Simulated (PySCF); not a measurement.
Vertical excitations of a molecule C4H7BFN from TDA-PBE/def2-SVPD run with PySCF, as energy in eV (oscillator strength): 4.25 (0.010), 5.19 (0.003), 5.80 (0.071), 6.01 (0.015), 6.25 (0.034), 6.41 (0.070), 6.69 (0.018), 6.81 (0.005), 6.89 (0.006), 7.06 (0.016). Lowest triplet (TDA): 3.17 eV. Coordinates come from a r2SCAN-D4/def2-SVP optimisation. The values are those of a single conformer.

Task: Which molecule gave these data?
A. CB(F)N1C=CC1
B. C=C1CNB1CF
C. CCC1=NCB1F
D. CC1=NCCB1F

Result: C, CCC1=NCB1F
